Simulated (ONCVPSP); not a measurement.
## Fr: ONCV pseudisation with PBE, scalar-relativistic reference atom.

```
Element                 : Fr (Z = 87)
Generator               : ONCVPSP 4.0.1
Type                    : optimised norm-conserving Vanderbilt (ONCV)
Functional              : PBE
Relativity              : scalar-relativistic
Frozen core             : [Xe] 4f14 5d10
Valence charge          : 9
Reference configuration : 6s2 6p6 7s1
Partial waves           : 6s+7s: rc 2.75 bohr, ncon 3, nbas 8, qcut 4.7 1/bohr, 2 projectors; 6p: rc 3.10 bohr, ncon 4, nbas 8, qcut 4.9 1/bohr, 2 projectors, debl 1.9 Ha; d scattering state at 0.19 Ha: rc 2.60 bohr, ncon 4, nbas 8, qcut 4 1/bohr, local
Local potential         : the d channel
Core correction         : polynomial model core, fcfact 0.5
```

All-electron outer shells of the reference configuration (PBE, scalar-relativistic, ld1.x):

```json
{"shell": "6s", "level (eV)": "-28.45", "outermost node (bohr)": "0.88", "outermost maximum (bohr)": "1.58"}
{"shell": "6p", "level (eV)": "-12.21", "outermost node (bohr)": "1.01", "outermost maximum (bohr)": "1.93"}
{"shell": "7s", "level (eV)": "-2.17", "outermost node (bohr)": "2.12", "outermost maximum (bohr)": "4.58"}
```

(1) Estimate the cutoffs (Ha) at which the residual kinetic energy of the hardest occupied pseudo-wave falls to 1 and 0.1 mHa per electron.

(2) Does the potential have ghost states?

(3) Which valence shell sets the plane-wave cutoff?

(4) Tests: 6s2 6p6 7s0; 6s2 6p6 7s0.5; 6s2 6p6 7s0 7p1; 6s2 6p5 7s1. Which has the largest error in its energy relative to the reference configuration, and how large is it?

Answers

(1) 6.7 Ha and 8.2 Ha.

(2) No bound ghost flagged; no localised positive-energy state flagged.

(3) 6s: 7 Ha for 1 mHa per electron, against 6 Ha for 7s.

(4) 6s2 6p5 7s1, with -27 meV (all-electron minus pseudo) on +16.28 eV.

Time and hardware: the ONCVPSP run behind this took 4.2 s of wall time on one thread (processor not recorded).
